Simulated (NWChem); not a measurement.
```
                       SMILES         formula  geometry optimised at
-  --------------------------  --------------  ---------------------
A  [OH][Ta]([F])([F])([F])[F]          TaHOF4          PBE0/def2-SVP
B               C(#C)B(Cl)C#C         C4H2BCl    PBE-D3(BJ)/def2-SVP
C                 [OH][Pb][I]  PbHOI, singlet          PBE0/def2-SVP
D                      SB(F)S          BH2S2F          PBE0/def2-SVP
```

Problem. Rank by dipole moment, lowest first, as NWChem gives it at B3LYP/def2-SVP; def2 core potentials past Kr. Flexible species stand in one conformer each, which need not be the lowest.

Solution. B (1.58 D), D (2.33 D), A (3.50 D), C (4.94 D)
